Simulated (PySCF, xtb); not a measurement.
C₃H₁₂OSi₂, SMILES CC[SiH2]C[SiH2]O. The values are those of a single conformer.

Harmonic wavenumbers (cm⁻¹) from GFN2-xTB (xtb) at its own minimum, in rising order: 34, 48, 61, 121, 158, 201, 223, 250, 305, 448, 471, 564, 612, 629, 698, 699, 738, 750, 756, 783, 785, 806, 828, 886, 978, 1018, 1026, 1080, 1141, 1243, 1292, 1420, 1461, 1486, 1513, 1514, 2171, 2207, 2213, 2323, 2961, 2966, 2980, 2982, 3008, 3029, 3036, 3676.

Q: What does PySCF 2.14.0 with PBE-D3(BJ)/def2-SVP give at its own minimum? (Estimate from the structure and the level; the computed values follow.)

A: 32, 58, 72, 121, 155, 191, 210, 238, 318, 457, 480, 568, 594, 677, 684, 737, 748, 774, 807, 833, 875, 876, 919, 921, 953, 956, 982, 1024, 1030, 1206, 1211, 1329, 1346, 1378, 1424, 1428, 2125, 2135, 2145, 2189, 2964, 2964, 2978, 3012, 3044, 3047, 3052, 3766. Paired by order, the mean absolute difference is 43 cm⁻¹ and the zero-point energies are 86.6 and 85.8 kcal/mol.
